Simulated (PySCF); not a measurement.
Relativistic terms along the 6-electron series

Hartree-Fock calculated with PySCF 2.14 for the closed shells 1s1/2, 2s1/2, 2p1/2, each ion in its own even-tempered s, p basis with a Gaussian nucleus. DC is four-component Dirac-Coulomb; Gaunt and Breit enter at first order (for levels, after relaxing the spinors in their mean field); X2C-1e keeps the bare 1/r₁₂; QED is absent.

| ion | E(DC) (hartree) | X2C-1e − DC (hartree) | Gaunt (hartree) | Breit (hartree) |
| --- | --- | --- | --- | --- |
| Kr³⁰⁺ | -1863.073 | 0.2200 | 1.035 | 0.9821 |
| Rh³⁹⁺ | -2979.517 | 0.4262 | 2.094 | 1.986 |
| I⁴⁷⁺ | -4215.137 | 0.6976 | 3.522 | 3.339 |
| Pm⁵⁵⁺ | -5698.288 | 1.077 | 5.533 | 5.246 |
| Tm⁶³⁺ | -7452.843 | 1.598 | 8.268 | 7.844 |
| Ir⁷¹⁺ | -9510.784 | 2.315 | 11.91 | 11.30 |
| Fr⁸¹⁺ | -12577.286 | 3.616 | 18.08 | 17.19 |
| Es⁹³⁺ | -17152.994 | 6.192 | 28.77 | 27.41 |
| Bh¹⁰¹⁺ | -20908.638 | 9.027 | 38.74 | 36.97 |

Q: With what power of Z does each term grow between Z = 45 and Z = 107?

A: X2C-1e − DC: 3.52; Gaunt: 3.37; Breit: 3.38. One-electron relativistic terms scale as Z⁴α² at low Z and faster as Zα grows; two-electron ones (picture change, Gaunt, Breit) as Z³α².

Cost: 9 timed runs behind this took 47 s to 2.2 min of wall time each (median 64 s), on one thread of various AMD EPYC, Arm Neoverse and Intel Xeon processors. The hosts were shared, so the times are rough.
